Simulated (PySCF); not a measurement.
B(H)(Me)(NHMe) (C2H8BN), SMILES CBNC. Heavy atoms are numbered as in [BH:1]([CH3:3])[NH:7][CH3:8]. Hydrogens are named by the atom that carries them.

Geometry: B3LYP-D3(BJ)/def2-SVP. The geometry has at least one imaginary mode, so it is a saddle point at that level. The structure was generated by enumeration, and PubChem lists no compound with its InChIKey, so it may never have been made. One conformer was computed; it need not be the lowest.

All values below come from PySCF with PBE/def2-TZVP.

ESP charges are fitted to the potential on shells at 1.4 to 2.0 van der Waals radii. Atomic charges (e), one atom of each kind:

```json
[
 {"atom": "B1 (BH)", "IAO": "0.08", "Mulliken": "0.03", "Löwdin": "-0.59", "ESP fit": "0.35", "meta-Löwdin": "?"},
 {"atom": "H on B1", "IAO": "-0.01", "Mulliken": "0.00", "Löwdin": "0.06", "ESP fit": "-0.16", "meta-Löwdin": "?"},
 {"atom": "C3 (CH3)", "IAO": "-0.59", "Mulliken": "-0.50", "Löwdin": "-0.31", "ESP fit": "-0.56", "meta-Löwdin": "-0.47"},
 {"atom": "H on C3", "IAO": "0.15", "Mulliken": "0.13", "Löwdin": "0.15", "ESP fit": "0.14", "meta-Löwdin": "0.12"},
 {"atom": "N7 (NH)", "IAO": "-0.34", "Mulliken": "-0.23", "Löwdin": "0.15", "ESP fit": "-0.45", "meta-Löwdin": "?"},
 {"atom": "C8 (CH3)", "IAO": "-0.32", "Mulliken": "-0.27", "Löwdin": "-0.31", "ESP fit": "-0.06", "meta-Löwdin": "?"},
 {"atom": "H on N7", "IAO": "0.27", "Mulliken": "0.21", "Löwdin": "0.20", "ESP fit": "0.28", "meta-Löwdin": "0.23"},
 {"atom": "H on C8", "IAO": "0.14", "Mulliken": "0.12", "Löwdin": "0.12", "ESP fit": "0.06", "meta-Löwdin": "0.11"}
]
```

Some entries are withheld; supply them. (The exact figures need the calculation; the answer reports its results.)


- B1 (BH), meta-Löwdin: 0.01
- H on B1, meta-Löwdin: -0.01
- N7 (NH), meta-Löwdin: -0.25
- C8 (CH3), meta-Löwdin: -0.25

Give the Mayer and Wiberg (Löwdin basis) orders of the bonds. (The exact figures need the calculation; the answer reports its results.)


```tsv
bond	Mayer	Wiberg
B1–C3	1.01	1.34
B1–N7	1.45	1.81
N7–C8	0.95	1.32
```
